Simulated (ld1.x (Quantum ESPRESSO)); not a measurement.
## PBE PAW dataset for Pb, scalar-relativistic all-electron reference.

- Element: Pb
- Generator: ld1.x (Quantum ESPRESSO) 7.5
- Type: PAW
- Functional: PBE
- Relativity: scalar-relativistic
- Frozen core: [Xe] 4f14 5d10
- Valence charge: 4
- Reference configuration: 6s2 6p1.5 (charge +0.5)
- Partial waves: 6s (bound): rcut 1.30, rcutus 1.60 bohr; 6s channel at -0.55 Ry: rcut 1.30, rcutus 1.60 bohr; 6p (bound): rcut 1.55, rcutus 2.10 bohr; 6p channel at 1.85 Ry: rcut 1.55, rcutus 2.10 bohr
- Local potential: all-electron potential smoothed inside 1.65 bohr (lloc = -2)
- Core correction: Bessel-smoothed model core, default radius (core density twice the valence density)
- Augmentation charge: PSQ, inside the norm-conserving radii

All-electron outer shells of the reference configuration (PBE, scalar-relativistic, ld1.x):

| shell | level (eV) | outermost node (bohr) | outermost maximum (bohr) |
| --- | --- | --- | --- |
| 5d | -24.81 | 0.52 | 1.07 |
| 6s | -15.47 | 1.01 | 1.95 |
| 6p | -6.53 | 1.18 | 2.57 |

Question: Does the generator finish with these settings?

Answer: No. ld1.x (Quantum ESPRESSO) 7.5 stopped with "new_paw_hamiltonian: negative rho": the spherical valence density built from the smooth waves and the augmentation charge turned negative at some radius.

The calculation behind this lasted 0.21 s of wall time on one thread (processor not recorded).
